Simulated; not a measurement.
Ideal-gas functions of `CC1SB1F` at 500 K and 1 bar, from a frequency run at PBE0-D4/def2-TZVP.

Molar mass 89.93 g/mol, point group C1 (symmetry number 1), electronic degeneracy 1, moments of inertia 98.634, 141.627, 221.552 u Å². Harmonic wavenumbers (cm⁻¹, unscaled): 172, 204, 297, 357, 501, 524, 715, 854, 962, 1002, 1064, 1147, 1310, 1400, 1470, 1490, 1563, 3043, 3111, 3122, 3140.

Use S(trans) = R[1.5 ln M + 2.5 ln T − 1.1517]; rotational temperatures θ = 24.2544 K / I; S(rot) = R[ln(√π/σ · √(T³/θAθBθC)) + 1.5]; for each mode x = 1.438777 ν̃/T, S = R[x/(eˣ − 1) − ln(1 − e⁻ˣ)] and H = RT x/(eˣ − 1); 1 cm⁻¹ = 0.0119627 kJ/mol; R = 8.31446 J/(mol·K).

Question: By hand: the entropy, in J/(mol·K).

Answer: Translation 175.7. Rotation: θ = 0.2459, 0.1713, 0.1095 K, giving 117.1. Vibration, mode by mode: 14.25, 12.86, 9.87, 8.45, 5.96, 5.65, 3.64, 2.66, 2.08, 1.90, 1.65, 1.36, 0.93, 0.76, 0.64, 0.61, 0.51, 0.01, 0.01, 0.01, 0.01, in all 73.8. Electronic 0.0. Sum 366.6 J/(mol·K).

Question: By hand: H − E and G − E in kJ/mol, counted from the electronic energy.

Answer: Zero-point energy ½ × 27448 × 0.0119627 = 164.2; thermal vibration 21.2; translation, rotation and pV give 4 RT = 16.6. H − E = 202.0 kJ/mol, and G − E = 202.0 − 500 × 366.6/1000 = 18.7 kJ/mol.

Vibration gives 20 % of the entropy. The sum counts one conformer and one mirror image; others add a mixing term.

Wall-clock times of runs on this molecule (9 atoms): PBE0-D4/def2-TZVP relaxation, 34 s; PBE0-D4/def2-TZVP vibrational analysis, 3.2 min. They ran on 2 threads of Arm Neoverse V1. The hosts were shared with other jobs. The program was a development build.
